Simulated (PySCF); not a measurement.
Spectrum to structure. Computed with TDDFT PBE0/def2-SVPD, vertical, gas phase, core orbitals frozen in the response (PySCF 2.14.0, density-fitted response routines). Geometries: GFN2-xTB, one conformer each.

| state | E (eV) | f | main configurations (H = HOMO, L = LUMO) |
| --- | --- | --- | --- |
| S1 | 6.21 | 0.032 | H→L (96%) |
| S2 | 6.91 | 0.018 | H-1→L (82%) |
| S3 | 6.99 | 0.024 | H→L+1 (76%), H→L+3 (10%) |
| S4 | 7.20 | 0.0069 | H→L+3 (80%) |
| S5 | 7.33 | 0.028 | H→L+2 (85%) |
| S6 | 7.54 | 0.050 | H→L+4 (79%), H-2→L (12%) |
| S7 | 7.68 | 0.020 | H-1→L+1 (69%), H-2→L (12%) |
| S8 | 7.77 | 0.0064 | H-2→L (50%), H→L+4 (13%), H-3→L (10%) |

Problem. Which structure fits? All have the formula C4H11NOSi.
A. `C=N[SiH2]OC(C)C`
B. `C=C(C)O[SiH2]NC`
C. `[H]/N=C/C(C)(C)[SiH2]O`
D. `CO[Si]1(N)CCC1`

Solution. D. Its S1, at 6.21 eV, is the highest among the candidates; the nearest of the others has S1 at 5.75 eV. S1 is HOMO→LUMO (96%). Löwdin shares by element: HOMO carbon 40% or more, nitrogen 23%, silicon 15% (atoms not listed hold the other 22%); LUMO silicon 26%, hydrogen 23% or more, carbon 10% or more (atoms not listed hold the other 41%). At the same level the other candidates give, for their lowest levels:
- `C=N[SiH2]OC(C)C`: 4.00 eV (f 0.000); 6.11 eV (f 0.002); 6.43 eV (f 0.006); 6.55 eV (f 0.076); 6.85 eV (f 0.023); T1 3.36 eV; HOMO -7.04, LUMO -0.95 eV
- `C=C(C)O[SiH2]NC`: 5.75 eV (f 0.003); 6.06 eV (f 0.005); 6.24 eV (f 0.000); 6.46 eV (f 0.004); 6.68 eV (f 0.056); T1 4.43 eV; HOMO -6.64, LUMO 0.41 eV
- `[H]/N=C/C(C)(C)[SiH2]O`: 5.05 eV (f 0.020); 6.02 eV (f 0.035); 6.54 eV (f 0.044); 6.92 eV (f 0.009); 6.97 eV (f 0.008); T1 4.25 eV; HOMO -7.48, LUMO -0.85 eV

The values belong to the conformer `[CH3:1][O:2][Si:3]1([NH2:4])[CH2:5][CH2:6][CH2:7]1`: C1–O2–Si3–N4 41°, H–N4–Si3–O2 42°, H–N4–Si3–O2 179°.
Triplets come from the Tamm–Dancoff approximation.

Run times: 4 timed runs behind this (TDDFT PBE0/def2-SVPD; inputs of 18 atoms) took 70 s to 1.8 min of wall time each, on one thread of Arm Neoverse N1 or Arm Neoverse V1. The hosts were shared with other jobs, which can slow a run.
